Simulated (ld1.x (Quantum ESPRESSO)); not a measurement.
# Wu–Cohen ultrasoft dataset for barium (Ba), scalar-relativistic all-electron reference.

The input file (ld1.x (Quantum ESPRESSO) 7.5):

```
&input
   title='Ba', zed=56., rel=1, dft='WC', iswitch=3,
   config='[Xe] 5d0 6s2 6p0',
   nld=3, rlderiv=4.70, eminld=-3.0, emaxld=5.0, deld=0.02
 /
 &inputp
   pseudotype=3, tm=.true., lloc=-1, rcloc=2.70,
   nlcc=.true., rcore=3.20,
   which_augfun='PSQ', rmatch_augfun_nc=.true.,
   file_pseudopw='Ba.UPF', file_wfcaegen='ae.wfc', file_wfcncgen='nc.wfc', file_beta='beta', file_chi='chi', file_wfcusgen='us.wfc'
 /
6
6S  1  0   2.00   0.00  3.10  3.70  0.0
6S  1  0   0.00   0.35  3.10  3.70  0.0
5P  2  1   6.00   0.00  3.00  3.50  0.0
6P  3  1   0.00   0.00  3.00  3.50  0.0
5D  3  2   0.00   0.00  4.15  4.35  0.0
5D  3  2   0.00   1.40  4.15  4.35  0.0
 &test
   configts(1)='5p6 5d0 6s2 6p0'
 /
```

Command:

```bash
ld1.x < Ba.in > Ba.out
```

Output (shortened: banner, matrices, multipoles, cross overlaps and the repeated all-electron block are left out):

```
[... start of the log left out ...]

      Local pseudo, rcloc= 2.717 Estimated cut-off energy=     3.41 Ry

      Computing core charge for nlcc:

       r > 3.24 : true rho core
       r < 3.24 : rho core = a sin(br)/r    a=   0.06  b=   0.88

      Integrated core pseudo-charge :   0.24
      Wfc-us  6S rcutus= 3.668  Estimated cut-off energy=     9.00 Ry
      Wfc-us  6S rcutus= 3.668  Estimated cut-off energy=     3.95 Ry
      Wfc-us  5P rcutus= 3.489  Estimated cut-off energy=     7.19 Ry
      Wfc-us  6P rcutus= 3.489  Estimated cut-off energy=    13.48 Ry
      Wfc-us  5D rcutus= 4.369  Estimated cut-off energy=     6.05 Ry
      Wfc-us  5D rcutus= 4.369  Estimated cut-off energy=     6.42 Ry

     Q pseudized with Bessel functions
     Expected ecutrho=      36.9652 due to l1=  1   l2=  2

       Warning: n=1, l=0 expected 0 nodes, found 1
       Setting wfc to zero for this iteration
       (This warning will only be printed once per wavefunction)

       Zero norm: self consistency problem; state:  3 (l=  0, j=0.0)

     ------------------- End of pseudopotential generation -------------------

     Computing logarithmic derivative in   4.68056
       Zero norm: self consistency problem; state:  3 (l=  0, j=0.0)

 %%%%%%%%%%%%%%%%%%%%%%%%%%%%%%%%%%%%%%%%%%%%%%%%%%%%%%%%%%%%%%%%%%%%%%%%%%%%%%
     Error in routine chargeps (1):
     negative rho
 %%%%%%%%%%%%%%%%%%%%%%%%%%%%%%%%%%%%%%%%%%%%%%%%%%%%%%%%%%%%%%%%%%%%%%%%%%%%%%

     stopping ...
```

The run stopped because the pseudo-density turned negative during the self-consistent test, most likely because a state had been found with a wrong node count and its wave set to zero before.

The run took about 0.54 s on one core of a shared server CPU.
